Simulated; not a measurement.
Spin states of TlCl, started from a rough parent molecule geometry. Each multiplicity (1, 3) was relaxed separately, from its own PBE0/def2-TZVP with def2 ECPs geometry; that of the singlet:

```xyz
2

Tl    -0.7679    -0.6710    -0.7245
Cl     0.7679     0.6710     0.7245
```

Charge 0. Energies are electronic, without zero-point terms. Runs at multiplicity 5 are not shown (unconverged, doubtful or too high), so this orders the listed states alone. The multiplicity alone is fixed; the spatial state is the one that the search reached.

Q: Give the order of the spin states from frozen-core CCSD(T)/def2-TZVP with def2 ECPs (unrestricted).

A: Singlet < triplet. The singlet lies lowest; the triplet follows 95.5 kcal/mol above it.

```csv
state,ΔE (kcal/mol),<S²> of the reference,point group,bonding,Hessian
singlet,0.0,0.00,C∞v,same bonds,minimum
triplet,95.5,2.05,C∞v,same bonds,minimum
```

- singlet: Bond lengths (Å): Tl1–Cl2 2.510.
- triplet: Distances (Å): Tl1–Cl2 2.520.

Frozen orbitals beyond the core potentials: 9. Spin–orbit coupling is left out, which matters for heavy atoms.
